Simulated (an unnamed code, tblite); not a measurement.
Removing and adding an electron: `Sc1ccc(-c2ccc(-c3ccc(S)o3)o2)o1`. Total charge 0; singlet. Geometry: PBE-D4/def2-SVP. The unnamed code, gas phase; energy differences of separate SCF runs; the oxidised species was run as a doublet alone; the reduced species was run as a doublet alone.

```xyz
25

S    -0.310    6.163    0.704
C     0.247    4.589    0.179
C     1.178    4.229   -0.778
C     1.113    2.808   -0.896
C     0.150    2.390    0.011
C    -0.350    1.099    0.389
C    -1.299    0.695    1.319
C    -1.371   -0.723    1.227
C    -0.463   -1.098    0.247
C    -0.095   -2.373   -0.299
C     0.819   -2.764   -1.267
C     0.741   -4.188   -1.334
C    -0.218   -4.575   -0.415
S    -0.927   -6.140   -0.084
O    -0.740   -3.468    0.210
O     0.163    0.009   -0.263
O    -0.392    3.470    0.655
H    -0.074    5.986    2.041
H     1.835    4.918   -1.319
H     1.706    2.158   -1.548
H    -1.867    1.358    1.979
H    -2.009   -1.404    1.800
H     1.471   -2.098   -1.840
H     1.323   -4.863   -1.970
H    -0.633   -6.180    1.251
```

The xTB rows come from tblite. Single mean-field runs in def2-TZVP are fitted with def2-universal-jkfit.

```csv
level,−HOMO (eV),vertical IE (eV),−LUMO (eV),vertical EA (eV),HOMO–LUMO gap (eV),IE − EA (eV),remarks
PBE-D4/def2-TZVP,4.66,6.56,2.39,0.59,2.27,5.97,HOMO above zero (-1 doublet)
PBE0-D4/def2-TZVP,5.44,6.74,1.71,0.50,3.73,6.24,HOMO above zero (-1 doublet)
```

(1) Estimate the rows for GFN1-xTB, GFN2-xTB.

Results:

(1) 
```
   level  −HOMO (eV)  vertical IE (eV)  −LUMO (eV)  vertical EA (eV)  HOMO–LUMO gap (eV)  IE − EA (eV)
GFN1-xTB       10.39             12.40        8.07              5.94                2.33          6.46
GFN2-xTB       10.04             11.91        7.72              5.71                2.32          6.21
```

   A HOMO above zero means that the electron is unbound at that level or that self-interaction error raises the level; the energy of removing that electron tells which. Raw xTB energy differences between charge states are shifted by several eV; the methods need an empirical correction for them. Sets without diffuse functions give affinities that are too small.

Wall times with 25 atoms in the input: PBE-D4/def2-TZVP single point in the unnamed code (3 runs), 11 to 18 s each on one NVIDIA H100 GPU, with 2 threads; PBE0-D4/def2-TZVP single point in the unnamed code (3 runs), 12 to 17 s each on one NVIDIA H100 GPU, with 2 threads. They ran on 2 threads of AMD EPYC 7R13, plus one NVIDIA H100 GPU. The hosts and some GPUs were shared, and the unnamed code was a development build.
